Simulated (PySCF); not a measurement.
# C₆ coefficients of unlike pairs at PBE0

Calculated with PySCF 2.14 from the dipole response of each species, C₆(A,B) = (3/π) ∫ α_A(iu) α_B(iu) du, in atomic units, from isotropic polarisabilities. For ions this is the dispersion term alone; charge-induced terms of lower order in 1/R come first.

```tsv
species	configuration	basis	relativity	α (bohr³)	C₆ (like pair)
Rn	[Rn] (1S)	aug-cc-pVTZ-PP with one added diffuse shell each of d, f type with ECP60MDF (6s5p5d3f)	core potential	34.29	415.4
Sb	[Kr] 4d10 5s2 5p3 (4S)	aug-cc-pVQZ-DK3 (9s8p6d3f2g)	spin-free X2C	45.78	500.0
Nb³⁺	[Kr] 4d2 (3F)	x2c-TZVPPall with one added diffuse shell each of s, p, d, f type (9s7p7d3f1g)	spin-free X2C	5.778	24.87
Tl	[Xe] 4f14 5d10 6s2 6p1 (2P)	aug-cc-pVTZ-DK3 (9s8p6d3f)	spin-free X2C	79.58	828.0
```

Question: Estimate C₆ for Nb³⁺ with Rn.

Answer: The integral gives 95.55. The combination rule 2 C_A C_B / (C_A α_B/α_A + C_B α_A/α_B) gives 94.97 and the geometric mean 101.7.

No spin-orbit coupling is included.

The other pairs:

```
    pair     C₆
Tl, Nb³⁺  116.0
  Tl, Rn  550.1
  Tl, Sb  629.6
  Sb, Rn  448.8
Nb³⁺, Sb  97.72
```
